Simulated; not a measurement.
Results of a calculation; reference values are marked as such.
Species: Ne IV. Configuration: 1s1.5 2s2 2p3 3d0.5 (fractional occupations, a model configuration). Level of theory: non-relativistic Kohn-Sham, r2SCAN, spin-polarised, spherical densities, point nucleus; open shells are filled with parallel spins first; meta-GGA in the generalised Kohn-Sham scheme (a radial shooting solver on a logarithmic mesh with Libxc functionals).

Normalised radial functions P(r) = r R(r), r in bohr:

r           2s up  2s down
0.006377   0.1036   0.0976
0.009067   0.1434   0.1350
0.013      0.1974   0.1859
0.01848    0.2652   0.2498
0.02649    0.3494   0.3292
0.03766    0.4405   0.4152
0.05398    0.5259   0.4961
0.07676    0.5697   0.5382
0.1091     0.5237   0.4965
0.1564     0.3225   0.3091
0.2224    -0.0595  -0.0479
0.3188    -0.5878  -0.5499
0.4533    -1.0490  -1.0027
0.6498    -1.2035  -1.1802
0.9239    -0.9444  -0.9633
1.324     -0.4746  -0.5159
1.883     -0.1390  -0.1657
2.699     -0.0187  -0.0250
3.838     -0.0009  -0.0015
5.501     0.0000  0.0000
7.822     0.0000  0.0000

2s up: eigenvalue -121.11 eV, 1 radial node at r = 0.213 bohr, <r> = 0.751 bohr, 90 % of the charge inside 1.17 bohr. 2s down: eigenvalue -108.83 eV, 1 radial node at r = 0.214 bohr, <r> = 0.781 bohr, 90 % of the charge inside 1.22 bohr.

Run time: the run behind this took 0.11 s of wall time on one thread of Arm Neoverse N1. The host was shared with other jobs, which can slow a run.
